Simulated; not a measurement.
Relaxation of C3H11NSi2 (17 atoms, charge 0, multiplicity 1), to a largest force component of 0.015 eV/Å in at most 40 steps.

Computed with RHF/STO-3G.

```xyz
17
Properties=species:S:1:pos:R:3
C -0.234 -1.915 -0.433
C 0.928 -0.991 -0.260
N 2.077 -1.665 -0.016
C 1.006 0.365 -0.322
Si -0.443 1.523 -0.637
Si -1.917 0.608 -2.191
H -0.114 -2.523 -1.308
H -1.172 -1.298 -0.609
H -0.422 -2.482 0.482
H 2.952 -1.131 -0.186
H 2.130 -2.600 -0.384
H 1.883 0.895 -0.141
H -1.192 1.729 0.643
H -0.015 2.855 -1.102
H -3.075 1.487 -2.396
H -1.268 0.435 -3.507
H -2.414 -0.732 -1.733
```

Where does it end, and by what steps?

The run converged. Limits of this set-up: minimal basis. After 19 steps the energy has fallen by 1.265 eV; H17 moved furthest, 0.95 Å.

```json
{"step": "0", "energy less start (eV)": "0.0000", "largest force component (eV/Å)": "5.559", "accepted": "yes"}
{"step": "1", "energy less start (eV)": "-1.0094", "largest force component (eV/Å)": "1.128", "accepted": "yes"}
{"step": "2", "energy less start (eV)": "-1.1551", "largest force component (eV/Å)": "0.643", "accepted": "yes"}
{"step": "3", "energy less start (eV)": "-1.1760", "largest force component (eV/Å)": "0.558", "accepted": "yes"}
{"step": "4", "energy less start (eV)": "-1.2175", "largest force component (eV/Å)": "0.237", "accepted": "yes"}
{"step": "5", "energy less start (eV)": "-1.2179", "largest force component (eV/Å)": "0.344", "accepted": "yes"}
{"step": "6", "energy less start (eV)": "-1.2216", "largest force component (eV/Å)": "1.317", "accepted": "yes"}
{"step": "7", "energy less start (eV)": "-1.2481", "largest force component (eV/Å)": "0.320", "accepted": "yes"}
{"step": "8", "energy less start (eV)": "-1.2558", "largest force component (eV/Å)": "0.037", "accepted": "yes"}
{"step": "9", "energy less start (eV)": "-1.2569", "largest force component (eV/Å)": "0.160", "accepted": "yes"}
{"step": "10", "energy less start (eV)": "-1.2566", "largest force component (eV/Å)": "0.115", "accepted": "no"}
{"step": "11", "energy less start (eV)": "-1.2610", "largest force component (eV/Å)": "0.031", "accepted": "yes"}
{"step": "12", "energy less start (eV)": "-1.2621", "largest force component (eV/Å)": "0.101", "accepted": "yes"}
{"step": "13", "energy less start (eV)": "-1.2629", "largest force component (eV/Å)": "0.060", "accepted": "yes"}
{"step": "14", "energy less start (eV)": "-1.2635", "largest force component (eV/Å)": "0.077", "accepted": "yes"}
{"step": "15", "energy less start (eV)": "-1.2640", "largest force component (eV/Å)": "0.073", "accepted": "yes"}
{"step": "16", "energy less start (eV)": "-1.2644", "largest force component (eV/Å)": "0.060", "accepted": "yes"}
{"step": "17", "energy less start (eV)": "-1.2646", "largest force component (eV/Å)": "0.036", "accepted": "yes"}
{"step": "18", "energy less start (eV)": "-1.2648", "largest force component (eV/Å)": "0.019", "accepted": "yes"}
{"step": "19", "energy less start (eV)": "-1.2649", "largest force component (eV/Å)": "0.015", "accepted": "yes"}
```

```xyz
17
Properties=species:S:1:pos:R:3
C -0.189 -1.952 0.140
C 0.964 -1.020 -0.232
N 2.251 -1.682 -0.108
C 0.854 0.253 -0.556
Si -0.681 1.282 -0.637
Si -1.857 0.953 -2.527
H -0.257 -2.774 -0.570
H -1.139 -1.430 0.150
H -0.018 -2.378 1.126
H 2.971 -1.147 -0.612
H 2.210 -2.616 -0.540
H 1.777 0.762 -0.796
H -1.510 1.020 0.493
H -0.282 2.647 -0.558
H -2.980 1.827 -2.582
H -1.060 1.197 -3.680
H -2.343 -0.382 -2.611
```

Whether the end is a true minimum wasn't checked by a vibrational analysis.

Run time: 38 s on 1 CPU thread of a shared host.
